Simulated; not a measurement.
Species: Pu4+. Configuration: [Xe] 4f14 5d10 5f4 6s1.5 6p6 7s0.5 (fractional occupations, a model configuration).

All-electron calculation, Dirac Kohn-Sham, PBE, spin-unpolarised, spherical densities, point nucleus; open shells fill j = l - 1/2 first. Program: a radial shooting solver on a logarithmic mesh with Libxc functionals.

Energy parts (hartree):
| part | energy |
|---|---|
| total | -29688.2968 |
| kinetic | 36897.0898 |
| electron-nucleus | -76975.4606 |
| Hartree | 10886.9015 |
| exchange-correlation | -496.8274 |

Orbitals (lengths in bohr, moments of r in powers of bohr; <r^-3> diverges for s and p1/2; r(max) is where P^2 peaks):
| orbital | occ. | eigenvalue (hartree) | <r^-3> | r(max) | <r^4> |
|---|---|---|---|---|---|
| 1s1/2 | 2 | -4488.917 | - | 0.007793 | 1.739e-07 |
| 2s1/2 | 2 | -846.5261 | - | 0.04692 | 0.00002336 |
| 2p1/2 | 2 | -816.6001 | - | 0.03330 | 0.00001330 |
| 2p3/2 | 4 | -659.8643 | 38220 | 0.04251 | 0.00002606 |
| 3s1/2 | 2 | -216.4062 | - | 0.1326 | 0.0008304 |
| 3p1/2 | 2 | -202.8615 | - | 0.1226 | 0.0007025 |
| 3p3/2 | 4 | -166.5387 | 9568 | 0.1409 | 0.001146 |
| 3d3/2 | 4 | -145.3904 | 1706 | 0.1082 | 0.0007213 |
| 3d5/2 | 6 | -138.1171 | 1296 | 0.1130 | 0.0008287 |
| 4s1/2 | 2 | -57.07165 | - | 0.2949 | 0.01667 |
| 4p1/2 | 2 | -50.94100 | - | 0.2907 | 0.01690 |
| 4p3/2 | 4 | -41.36665 | 2555 | 0.3258 | 0.02630 |
| 4d3/2 | 4 | -31.69622 | 429.5 | 0.3132 | 0.02725 |
| 4d5/2 | 6 | -29.94902 | 317.3 | 0.3232 | 0.03074 |
| 4f5/2 | 6 | -17.22892 | 79.40 | 0.2735 | 0.03155 |
| 4f7/2 | 8 | -16.76501 | 74.10 | 0.2778 | 0.03344 |
| 5s1/2 | 2 | -14.06642 | - | 0.6092 | 0.2921 |
| 5p1/2 | 2 | -11.64960 | - | 0.6256 | 0.3474 |
| 5p3/2 | 4 | -9.31860 | 620.0 | 0.6975 | 0.5435 |
| 5d3/2 | 4 | -5.78822 | 87.45 | 0.7490 | 0.8866 |
| 5d5/2 | 6 | -5.43875 | 63.73 | 0.7721 | 1.010 |
| 6s1/2 | 1.5 | -3.36744 | - | 1.278 | 6.237 |
| 6p1/2 | 2 | -2.62966 | - | 1.381 | 9.294 |
| 6p3/2 | 4 | -2.20047 | 111.9 | 1.557 | 15.03 |
| 5f5/2 | 4 | -1.69238 | 8.323 | 0.9571 | 5.403 |
| 5f7/2 | 0 | -1.64599 | 7.632 | 0.9743 | 5.870 |
| 7s1/2 | 0.5 | -1.19206 | - | 2.769 | 123.7 |

The highest occupied level is 7s1/2 at -32.437 eV. The configuration is held as typed, so some empty levels lie below it. The density falls to 0.001 e/bohr^3 at r = 3.73 bohr.

The run behind this needed 0.21 s on one thread (processor not recorded).
